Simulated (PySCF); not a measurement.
Compound: C3H4F2Se.
Numbering: `[F:1][C:2]1([F:3])[CH2:4][CH2:5][Se:6]1` (hydrogens: H7, H8 on C4; H9, H10 on C5)

Closed-shell single points with PySCF (density fitting; grid level 2 and gas phase unless stated) on one GFN2-xTB geometry.

Question: Rank these settings by the HOMO–LUMO gap, lowest first.
A. LC-wPBE/pcSseg-1, grid level 1, start guess huckel
B. wB97X/pcSseg-1, IEF-PCM methanol
C. CAM-B3LYP/6-31G*, IEF-PCM dimethylsulfoxide, level shift 0.3 Eh
D. PBE0/cc-pVTZ, IEF-PCM dimethylsulfoxide, grid level 4

Answer: D (5.88 eV), C (8.35 eV), B (10.47 eV), A (10.84 eV).

Question: Rank these settings by the HOMO energy, lowest first.
A. PBE0/cc-pVTZ, IEF-PCM dimethylsulfoxide, grid level 4
B. wB97X/pcSseg-1, IEF-PCM methanol
C. CAM-B3LYP/6-31G*, IEF-PCM dimethylsulfoxide, level shift 0.3 Eh
D. LC-wPBE/pcSseg-1, grid level 1, start guess huckel

Answer: D (-9.54 eV), B (-9.16 eV), C (-7.94 eV), A (-6.79 eV).

All figures of these runs:

| settings | basis functions | SCF cycles | E (Eh) | HOMO (eV) | LUMO (eV) | dipole (D) |
| --- | --- | --- | --- | --- | --- | --- |
| CAM-B3LYP/6-31G*, IEF-PCM dimethylsulfoxide, level shift 0.3 Eh | 110 | 14 | -2717.6489 | -7.94 | 0.41 | 3.56 |
| wB97X/pcSseg-1, IEF-PCM methanol | 146 | 13 | -2717.6313 | -9.16 | 1.31 | 3.63 |
| LC-wPBE/pcSseg-1, grid level 1, start guess huckel | 146 | 13 | -2717.1561 | -9.54 | 1.30 | 2.81 |
| PBE0/cc-pVTZ, IEF-PCM dimethylsulfoxide, grid level 4 | 249 | 11 | -2717.5039 | -6.79 | -0.91 | 3.64 |

Cycle counts include a coarse-grid stage where the run had one. All basis functions are spherical, in the Pople sets too. One conformer (not necessarily the lowest) at the GFN2-xTB geometry, without vibrations or thermal averaging.

Wall-clock times with 10 atoms in the input: CAM-B3LYP/6-31G* NMR shielding, 14 s; wB97X/pcSseg-1 NMR shielding, 18 s; LC-wPBE/pcSseg-1 NMR shielding, 22 s; PBE0/cc-pVTZ indirect spin-spin coupling, 56 s. They ran on one thread of Arm Neoverse V1. This isn't a like-for-like benchmark. The hosts were shared, so the times are rough.
